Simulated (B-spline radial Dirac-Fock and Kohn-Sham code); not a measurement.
**Md 3d5/2: cross section and angular parameters**

System: the free mendelevium atom, [Rn] 5f13 7s2; threshold 4616.0 eV (orbital energy of the model). Level of theory: Dirac-Hartree-Slater photoionisation with a Latter tail; cross sections with all multipoles, angular parameters from the dipole term and its interference with E2; a radial finite-basis atomic code.

For linearly polarised light dσ/dΩ = σ/(4π) [1 + β P₂(cos θ) + (δ + γ cos²θ) sin θ cos φ], with θ from the polarisation vector and φ the angle between the beam and the projection of the electron momentum on the plane normal to the polarisation.

```
hν (eV)  σ (kb)      β       γ       δ
   4910     178  0.528  -0.250  -0.071
   6000       ?      ?       ?       ?
   6270    89.9  1.071  -0.282   0.020
 8047.8    43.1  1.224   0.163   0.083
 9251.7    28.2  1.252   0.451   0.109
   9920    22.7  1.257   0.598   0.121
   9950    22.5  1.257   0.605   0.122
  10700    17.9  1.256   0.759   0.135
```

Problem. Give the values at 6000 eV.

Solution. σ = 102 kb, β = 1.019, γ = -0.337, δ = 0.005.

Values without a named source are computed, but for edge energies of neutral atoms, which are taken from tables.
